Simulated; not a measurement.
Species: Lr VI. Configuration: [Rn] 5f12 (the NIST ground configuration).

All-electron calculation, non-relativistic Kohn-Sham, PBE, spin-polarised, spherical densities, point nucleus; open shells are filled with parallel spins first (spin-orbit coupling, left out, can overturn this in heavy ions); relativity is left out, which matters for an element this heavy. Program: a radial shooting solver on a logarithmic mesh with Libxc functionals.

Energy parts (hartree):
total: -33556.8151
kinetic: 33550.9173
electron-nucleus: -79411.5355
Hartree: 12826.2952
exchange-correlation: -522.4921

Orbitals (lengths in bohr, moments of r in powers of bohr; <r^-3> diverges for s and p1/2):
| orbital | occ. | eigenvalue (hartree) | <r^-3> |
|---|---|---|---|
| 1s down | 1 | -4669.917 | - |
| 1s up | 1 | -4669.917 | - |
| 2s up | 1 | -830.4867 | - |
| 2s down | 1 | -830.4850 | - |
| 2p up | 3 | -806.6522 | 40040 |
| 2p down | 3 | -806.6512 | 40040 |
| 3s up | 1 | -218.7322 | - |
| 3s down | 1 | -218.7134 | - |
| 3p up | 3 | -206.7732 | 9289 |
| 3p down | 3 | -206.7560 | 9289 |
| 3d up | 5 | -184.4229 | 1712 |
| 3d down | 5 | -184.4100 | 1712 |
| 4s up | 1 | -60.03719 | - |
| 4s down | 1 | -60.03010 | - |
| 4p up | 3 | -54.29118 | 2537 |
| 4p down | 3 | -54.28365 | 2537 |
| 4d up | 5 | -43.51758 | 436.2 |
| 4d down | 5 | -43.50865 | 436.2 |
| 4f up | 7 | -28.41489 | 119.5 |
| 4f down | 7 | -28.40080 | 119.5 |
| 5s up | 1 | -15.06136 | - |
| 5s down | 1 | -15.00842 | - |
| 5p up | 3 | -12.66854 | 666.0 |
| 5p down | 3 | -12.61469 | 666.9 |
| 5d up | 5 | -8.38520 | 99.31 |
| 5d down | 5 | -8.33014 | 99.42 |
| 6s up | 1 | -3.72613 | - |
| 6s down | 1 | -3.69989 | - |
| 5f up | 7 | -3.17015 | 17.71 |
| 5f down | 5 | -3.11823 | 17.65 |
| 6p up | 3 | -2.99790 | 117.1 |
| 6p down | 3 | -2.97690 | 115.4 |

The highest occupied level is 6p down at -81.006 eV. For comparison, the ionisation energy in NIST's Atomic Spectra Database is 80 eV (theoretical). In exact Kohn-Sham theory the highest level is minus the ionisation energy, but local and semilocal functionals leave it too shallow, through self-interaction and a potential that decays too fast; potentials with the right tail come closer. Spin moment in Bohr magnetons: 2. Virial ratio -V/T = 2.00018. Summed over all electrons, <r^2> = 42.80 bohr^2, which gives a Langevin (diamagnetic) susceptibility term of -33.9 x 10^-6 cm^3/mol. The spin density at the nucleus is -0.023 e/bohr^3 (1s 0.001, 2s -0.238, 3s -0.426, 4s -0.153, 5s -1.003, 6s 1.796).

Run time: the run behind this took 0.28 s on one thread (processor not recorded).
